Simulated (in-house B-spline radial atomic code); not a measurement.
The outermost shell (largest non-relativistic mean radius) with and without relativity; Dirac values are averaged over j. Computed with an all-electron radial atomic-structure program (B-spline basis): non-relativistic Hartree-Fock and Dirac-Hartree-Fock, averages of the configuration (point nuclei without relativity, finite nuclei with it).

For ions that NIST doesn't list, the configuration is carried over from the isoelectronic series.

| ion | configuration | outermost shell | radius non-relativistic (bohr) | radius Dirac (bohr) | radius change (%) | level non-relativistic (eV) | level Dirac (eV) | spin-orbit splitting (eV) |
| --- | --- | --- | --- | --- | --- | --- | --- | --- |
| Be+ | [He] 2s1 | 2s | 2.28 | 2.2796 | -0.019481 | -18.127 | -18.13 | - |
| Ca+ | [Ar] 4s1 | 4s | 3.7285 | 3.7138 | -0.39462 | -11.329 | -11.373 | - |
| V+ | [Ar] 3d4 | ? | ? | ? | ? | ? | ? | ? |
| Cd+ | [Kr] 4d10 5s1 | 5s | 2.8981 | 2.7773 | -4.1713 | -14.921 | -15.69 | - |
| Xe+ | [Kr] 4d10 5s2 5p5 | 5p | 2.2217 | 2.1975 | -1.089 | -21.395 | -21.484 | 1.5081 |
| Ho+ | [Xe] 4f11 6s1 | ? | ? | ? | ? | ? | ? | ? |
| Tm+ | [Xe] 4f13 6s1 | ? | ? | ? | ? | ? | ? | ? |
| At+ | [Xe] 4f14 5d10 6s2 6p4 | 6p | 2.5585 | 2.4749 | -3.2704 | -18.215 | -18.592 | 3.6792 |
| Pu+ | [Rn] 5f6 7s1 | 7s | 4.6254 | 4.0062 | -13.388 | -9.234 | -10.737 | - |
| Rf+ | [Rn] 5f14 6d1 7s2 | 7s | 3.8024 | 3.1536 | -17.063 | -11.582 | -14.349 | - |
| Cn+ | [Rn] 5f14 6d10 7s1 | 7s | 3.2944 | 2.3741 | -27.937 | -13.290 | -21.268 | - |
| Og+ | [Rn] 5f14 6d10 7s2 7p5 | 7p | 2.695 | 2.5169 | -6.6109 | -18.202 | -20.041 | 12.17 |

(1) Fill in the row of V+.

(2) Fill in the row of Ho+.

(3) Fill in the row of Tm+.

## Answers

(1) outermost shell: 3d; radius non-relativistic (bohr): 1.4884; radius Dirac (bohr): 1.4976; radius change (%): 0.615; level non-relativistic (eV): -14.796; level Dirac (eV): -14.687; spin-orbit splitting (eV): 0.053819.

(2) outermost shell: 6s; radius non-relativistic (bohr): 4.1422; radius Dirac (bohr): 3.8941; radius change (%): -5.9911; level non-relativistic (eV): -10.269; level Dirac (eV): -10.934.

(3) outermost shell: 6s; radius non-relativistic (bohr): 4.0693; radius Dirac (bohr): 3.8048; radius change (%): -6.5001; level non-relativistic (eV): -10.449; level Dirac (eV): -11.188.

Timing: 24 timed runs behind this needed 0.02 to 3.6 s of wall time each (median 0.26 s), on one thread (processor not recorded).
